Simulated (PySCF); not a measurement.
Screening by computed properties: pick the candidate that meets the target.

Each SMILES stands for a single optimised conformer of the isolated species, non-relativistic unless stated. Electronic properties by PySCF.

Dipoles, sizes and rotational constants follow the conformer. The torsions of the flexible species, by atom-mapped SMILES:
- `[SiH3:1][Si@@H:2]([PH2:3])[CH:4]1[CH2:5][S:6][CH2:7]1`: Si1–Si2–C4–C5 53°, H–P3–Si2–Si1 -61°, H–P3–Si2–Si1 32°
- `[CH3:1][O:2][CH2:3][SiH2:4][SiH2:5][CH:6]=[O:7]`: C1–O2–C3–Si4 -174°, O2–C3–Si4–Si5 34°, C3–Si4–Si5–C6 24°, Si4–Si5–C6–O7 52°
- `[CH2:1]=[C:2]([CH2:3][SiH3:4])[O:5][SiH2:6][OH:7]`: C1–C2–C3–Si4 -117°, C1–C2–O5–Si6 -3°, C2–O5–Si6–O7 61°, H–O7–Si6–O5 49°
- `[PH2:1][SiH2:2][SiH2:3][C@@H:4]1[CH2:5][CH2:6][S:7]1`: P1–Si2–Si3–C4 27°, Si2–Si3–C4–C5 166°, H–P1–Si2–Si3 -161°, H–P1–Si2–Si3 -68°
- `[CH2:1]=[C:2]([SiH2:3][SiH2:4][PH2:5])[S:6][CH3:7]`: C1–C2–Si3–Si4 -110°, C2–Si3–Si4–P5 159°, C1–C2–S6–C7 5°, H–P5–Si4–Si3 160°, H–P5–Si4–Si3 67°
- `[O:1]=[CH:2][O:3]/[CH:4]=[C:5]1\[CH2:6][CH2:7][O:8]1`: O1–C2–O3–C4 -2°, C2–O3–C4–C5 -40°
- `[CH3:1][CH2:2]/[C:3]([C:4]#[N:5])=[CH:6]/[F:7]`: C1–C2–C3–C4 -67°
- `[CH3:1][C:2](=[O:3])[O:4][SiH2:5][CH2:6][SiH3:7]`: C1–C2–O4–Si5 -178°, C2–O4–Si5–C6 -178°, O4–Si5–C6–Si7 5°

The conformers of `F[C@@H]1OCOC[C@@]1(F)Cl` aren't listed.

Problem. Wanted: smallest rotational constant between 0.8 GHz and 1 GHz (GFN2-xTB) and lowest singlet excitation above 5.5 eV (TDDFT CAM-B3LYP/def2-SVPD), at GFN2-xTB geometries. Which candidate meets both?
A. `[SiH3][Si@@H](P)C1CSC1`
B. `C1C[C@@H]([SiH2][SiH2]P)S1`
C. `O=CO/C=C1\CCO1`
D. `S(C([SiH2][SiH2]P)=C)C`
E. `C=C(C[SiH3])O[SiH2]O`
F. `COC[SiH2][SiH2]C=O`

Solution. E. Computed values:
| species | smallest rotational constant | lowest singlet excitation |
| --- | --- | --- |
| S(C([SiH2][SiH2]P)=C)C | 0.440 GHz | 5.36 eV |
| C1C[C@@H]([SiH2][SiH2]P)S1 | 0.613 GHz | 4.38 eV |
| [SiH3][Si@@H](P)C1CSC1 | 0.668 GHz | 4.63 eV |
| C=C(C[SiH3])O[SiH2]O | 0.838 GHz | 6.28 eV |
| COC[SiH2][SiH2]C=O | 1.112 GHz | 3.46 eV |
| O=CO/C=C1\CCO1 | 1.200 GHz | 5.73 eV |

Problem. Wanted: static isotropic polarisability below 97 au (CAM-B3LYP/def2-SVPD) and lowest triplet excitation (Tamm–Dancoff) above 5 eV (TDA CAM-B3LYP/def2-SVPD), at GFN2-xTB geometries. Which candidate meets both?
A. `[SiH3][Si@@H](P)C1CSC1`
B. `CC/C(C#N)=C/F`
C. `COC[SiH2][SiH2]C=O`
D. `F[C@@H]1OCOC[C@@]1(F)Cl`
E. `C=C(C[SiH3])O[SiH2]O`

Solution. D. Computed values:
```
                species  static isotropic polarisability  lowest triplet excitation (Tamm–Dancoff)
          CC/C(C#N)=C/F                          64.9 au                                   3.71 eV
F[C@@H]1OCOC[C@@]1(F)Cl                          67.8 au                                   6.66 eV
   C=C(C[SiH3])O[SiH2]O                          94.7 au                                   4.33 eV
     COC[SiH2][SiH2]C=O                          99.8 au                                   2.82 eV
 [SiH3][Si@@H](P)C1CSC1                         135.3 au                                   4.17 eV
```

Problem. Wanted: dipole moment between 1.3 D and 1.7 D (CAM-B3LYP/def2-SVPD) and electronic spatial extent ⟨r²⟩ about the centre of nuclear charge above 1000 bohr² (CAM-B3LYP/def2-SVPD), at GFN2-xTB geometries. Which candidate meets both?
A. `C(OC)[SiH2][SiH2]C=O`
B. `P[SiH2][SiH2][C@@H]1CCS1`
C. `CC/C(C#N)=C/F`
D. `[SiH3][Si@@H](P)C1CSC1`
E. `C=C([SiH2][SiH2]P)SC`

Solution. B. Computed values:
| species | dipole moment | electronic spatial extent ⟨r²⟩ about the centre of nuclear charge |
| --- | --- | --- |
| [SiH3][Si@@H](P)C1CSC1 | 0.94 D | 1802 bohr² |
| P[SiH2][SiH2][C@@H]1CCS1 | 1.59 D | 1943 bohr² |
| C=C([SiH2][SiH2]P)SC | 1.75 D | 2531 bohr² |
| C(OC)[SiH2][SiH2]C=O | 1.95 D | 1195 bohr² |
| CC/C(C#N)=C/F | 4.82 D | 828 bohr² |

Problem. Wanted: HOMO energy above -8 eV (CAM-B3LYP/def2-SVPD) and HOMO–LUMO gap below 10 eV (CAM-B3LYP/def2-SVPD), at GFN2-xTB geometries. Which candidate meets both?
A. `[SiH3][Si@@H](P)C1CSC1`
B. `F[C@@H]1OCOC[C@@]1(F)Cl`
C. `COC[SiH2][SiH2]C=O`
D. `CC(=O)O[SiH2]C[SiH3]`

Solution. A. Computed values:
| species | HOMO energy | HOMO–LUMO gap |
| --- | --- | --- |
| F[C@@H]1OCOC[C@@]1(F)Cl | -9.97 eV | 10.99 eV |
| CC(=O)O[SiH2]C[SiH3] | -9.65 eV | 10.47 eV |
| COC[SiH2][SiH2]C=O | -8.19 eV | 8.15 eV |
| [SiH3][Si@@H](P)C1CSC1 | -7.84 eV | 8.48 eV |

Time and hardware: 9 timed runs behind this (TDDFT CAM-B3LYP/def2-SVPD; inputs of 13 to 18 atoms) needed 44 s to 2.1 min of wall time each (median 97 s), on one thread of various Arm Neoverse and Intel Xeon processors (where recorded). Some hosts were shared with other jobs.
